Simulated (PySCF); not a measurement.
**Unknown compound**

An unknown has the formula C7H9N. Its calculated NMR data are:

¹H NMR (400 MHz, computed): δ 8.81 (s, 1H), 8.79 (d, 1H), 7.67 (d, 1H), 7.33 (m, 1H), 2.63 (q, 2H), 1.18 (t, 3H).

¹³C{¹H} NMR (computed): δ 158.2 (CH), 155.6 (CH), 146.8 (C), 141.6 (CH), 128.6 (CH), 32.3 (CH2), 21.7 (CH3).

Computed data (PySCF 2.14): B97-2/pcSseg-2 with gauge-including orbitals, geometry from PBE0-D3(BJ)/def2-TZVP. Non-relativistic, no solvent model, averaged over atoms made equivalent by symmetry, fast rotation or ring inversion, one computed conformer.

δ = σ(ref) − σ, references computed at the same level: ¹H and ¹³C against TMS.

Choose the structure that fits.
A. CCc1cccnc1
B. CCc1ccccn1
C. Cc1cccc(C)n1
D. CNc1ccccc1

Results:

A. 

1. Rings plus π bonds: 4 (1 ring in the answer).
2. 7 carbon signals for 7 carbons: no two carbons are equivalent.
3. Carbon types of the structure: 1 × C, 4 × CH, 1 × CH2, 1 × CH3, which accounts for all hydrogens.
4. δC 158.2, 155.6: aromatic CH next to a ring nitrogen; the adjacent pyridine-type nitrogen withdraws density from it.
5. δC 146.8: substituted aromatic carbon.
6. δC 141.6, 128.6: aromatic CH.
7. δH 8.81, 8.79: hydrogen on an aromatic CH next to a ring nitrogen; ring current plus the neighbouring ring nitrogen.
8. δH 2.63: hydrogen on an sp3 CH2 on an aromatic ring; benzylic-type position, deshielded by the ring.

The others: Cc1cccc(C)n1 would give 4 carbon signals, not 7; CCc1ccccn1 has carbons computed at 174.3, 157.9, 142.6, 127.6, 125.8, 38.0, 19.8; CNc1ccccc1 would give 5 carbon signals, not 7.

Shifts are as computed. Against solution values, carbons near 30 ppm lie about +3 ppm off and those near 130 ppm about +7 ppm. Of 1313 compounds with measured shifts, 239 miss one by over three times the rms of a fit or turn the order of signals round; such compounds aren't used in these exercises. No couplings were computed; multiplicities are counted from neighbouring protons, with m where these are inequivalent, close in shift, in a saturated or five-membered ring or joined by F or P, and br s for small geminal =CH2 splittings.

Cost: 4 timed runs behind this (B97-2/pcSseg-2 NMR shielding; inputs of 17 atoms) needed 2.4 to 3.4 min of wall time each, on 2 threads of Intel Xeon at 2.5 GHz. The hosts were shared, so the times are rough.
